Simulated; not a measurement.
The numbers below are computed, except where a source is named.
Correlation energies from several functionals, in hartree. Species: Au [Xe] 4f14 5d10 6s1; Po16+ [Xe] 4f14. Level of theory: non-relativistic Kohn-Sham, r2SCAN, spin-polarised, spherical densities, point nucleus; meta-GGA in the generalised Kohn-Sham scheme (a radial shooting solver on a logarithmic mesh with Libxc functionals). Every spin shell is full or empty, so the densities are truly spherical. Functionals are evaluated on that one density, not self-consistently.

| functional | Au | Po16+ |
|---|---|---|
| PW92 | -8.2060 | -7.7352 |
| VWN5 | -8.2397 | -7.7656 |
| Wigner | -4.2587 | -3.7454 |
| Chachiyo | -8.1150 | -7.6649 |
| PBEsol | -5.4120 | -4.9337 |
| LYP | -4.2842 | -3.8715 |
| P86 | -5.4322 | -4.9910 |
| PW91 | -5.1861 | -4.7580 |
| OP (B88) | -4.1988 | -3.8278 |
| TPSS | -4.8331 | -4.3969 |
| revTPSS | -4.8744 | -4.4254 |
| SCAN | -4.8727 | -4.4209 |
| r2SCAN | -4.8861 | -4.4365 |
| Tao-Mo | -4.7273 | -4.3030 |

Time and hardware: of two timed runs behind this, the shorter took 0.22 s of wall time and the longer 0.3 s, on one thread (processor not recorded).
